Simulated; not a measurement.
All-electron atom: Hg2+ in [Xe] 4f14 5d10.

All-electron calculation, Dirac Kohn-Sham, PBE, spin-unpolarised, spherical densities, point nucleus. Program: a radial shooting solver on a logarithmic mesh with Libxc functionals.

Energy parts (eV):
| part | energy |
|---|---|
| total | -535004.79 |
| kinetic | 617512.98 |
| electron-nucleus | -1348605.43 |
| Hartree | 206243.70 |
| exchange-correlation | -10156.04 |

Orbitals (lengths in bohr, moments of r in powers of bohr; r(90%) holds 90 % of the orbital's charge):
| orbital | occ. | eigenvalue (eV) | <r^4> | r(90%) | small-component weight |
|---|---|---|---|---|---|
| 1s1/2 | 2 | -83067.53 | 3.990e-07 | 0.0303 | 9.27e-02 |
| 2s1/2 | 2 | -14725.37 | 0.00005783 | 0.109 | 2.13e-02 |
| 2p1/2 | 2 | -14126.24 | 0.00003430 | 0.0950 | 2.14e-02 |
| 2p3/2 | 4 | -12178.15 | 0.00005386 | 0.107 | 1.89e-02 |
| 3s1/2 | 2 | -3508.538 | 0.002098 | 0.265 | 7.12e-03 |
| 3p1/2 | 2 | -3239.304 | 0.001827 | 0.257 | 7.06e-03 |
| 3p3/2 | 4 | -2807.789 | 0.002547 | 0.279 | 6.36e-03 |
| 3d3/2 | 4 | -2363.234 | 0.001683 | 0.252 | 6.24e-03 |
| 3d5/2 | 6 | -2270.800 | 0.001859 | 0.259 | 6.05e-03 |
| 4s1/2 | 2 | -786.3416 | 0.04677 | 0.573 | 2.43e-03 |
| 4p1/2 | 2 | -671.0010 | 0.04977 | 0.583 | 2.33e-03 |
| 4p3/2 | 4 | -566.8099 | 0.06864 | 0.631 | 2.06e-03 |
| 4d3/2 | 4 | -378.6291 | 0.08119 | 0.660 | 1.86e-03 |
| 4d5/2 | 6 | -359.2088 | 0.08945 | 0.676 | 1.79e-03 |
| 4f5/2 | 6 | -117.0910 | 0.1555 | 0.767 | 1.42e-03 |
| 4f7/2 | 8 | -112.8987 | 0.1647 | 0.778 | 1.39e-03 |
| 5s1/2 | 2 | -137.0771 | 1.213 | 1.29 | 6.22e-04 |
| 5p1/2 | 2 | -99.0975 | 1.711 | 1.41 | 5.35e-04 |
| 5p3/2 | 4 | -80.8602 | 2.521 | 1.55 | 4.50e-04 |
| 5d3/2 | 4 | -29.9432 | 9.573 | 2.16 | 2.61e-04 |
| 5d5/2 | 6 | -28.0216 | 11.21 | 2.25 | 2.43e-04 |
| 6s1/2 | 0 | -23.3572 | 60.31 | 3.45 | 9.26e-05 |
| 6p1/2 | 0 | -16.1027 | 127.9 | 4.17 | 6.24e-05 |
| 6p3/2 | 0 | -14.4200 | 179.9 | 4.53 | 5.26e-05 |

The highest occupied level is 5d5/2 at -28.022 eV. For comparison, the ionisation energy in NIST's Atomic Spectra Database is 34.49 eV (measured). In exact Kohn-Sham theory the highest level is minus the ionisation energy, but local and semilocal functionals leave it too shallow, through self-interaction and a potential that decays too fast; potentials with the right tail come closer.

The run behind this took 0.22 s of wall time on one thread (processor not recorded).
